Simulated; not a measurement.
The numbers below are computed, except where a source is named.
The fermium ion Fm12+, configuration [Hg] 5f6 6p2 (the NIST ground configuration). Code: a radial shooting solver on a logarithmic mesh with Libxc functionals. Model: scalar-relativistic Kohn-Sham, PBE, spin-unpolarised, spherical densities, point nucleus.

Unscreened Slater integrals over Kohn-Sham orbitals (eV). Empty in this configuration: 6d.

integral,value
"F0(6p,6p)",18.962
"F2(6p,6p)",10.483
"F0(6p,5f)",21.610
"F2(6p,5f)",9.4949
"G2(6p,5f)",4.8716
"G4(6p,5f)",3.9290
"F0(6p,6s)",20.182
"G1(6p,6s)",12.740
"F0(6p,5d)",22.576
"F2(6p,5d)",8.3767
"G1(6p,5d)",2.4198
"G3(6p,5d)",2.4171
"F0(6p,6d)",17.220
"F2(6p,6d)",9.1054
"G1(6p,6d)",10.593
"G3(6p,6d)",6.8395
"F0(5f,5f)",27.727
"F2(5f,5f)",14.355
"F4(5f,5f)",9.6204
"F6(5f,5f)",7.1625
"F0(5f,6s)",23.920
"G3(5f,6s)",6.6110
"F0(5f,5d)",30.278
"F2(5f,5d)",15.389
"F4(5f,5d)",10.269
"G1(5f,5d)",18.955
"G3(5f,5d)",11.923
"G5(5f,5d)",8.5969
"F0(5f,6d)",18.967
"F2(5f,6d)",7.1860
"F4(5f,6d)",3.9864
"G1(5f,6d)",2.7182
"G3(5f,6d)",2.5602
"G5(5f,6d)",2.1154
"F0(6s,6s)",21.851
"F0(6s,5d)",25.278
"G2(6s,5d)",4.5047
"F0(6s,6d)",18.005
"G2(6s,6d)",6.0991
"F0(5d,5d)",33.824
"F2(5d,5d)",17.958
"F4(5d,5d)",12.314
"F0(5d,6d)",19.648
"F2(5d,6d)",6.1594
"F4(5d,6d)",3.0725
"G0(5d,6d)",1.2427
"G2(5d,6d)",1.6722
"G4(5d,6d)",1.4769
"F0(6d,6d)",16.008
"F2(6d,6d)",8.7800
"F4(6d,6d)",6.1083

Derived for the open shells (J is the average intra-shell exchange parameter used in DFT+U). 5f: F4/F2 = 0.670, F6/F2 = 0.499, J = (286 F2 + 195 F4 + 250 F6)/6435 = 1.208 eV. 6p: J = F2/5 = 2.097 eV.

Timing: the calculation behind this needed 0.19 s on one thread (processor not recorded).
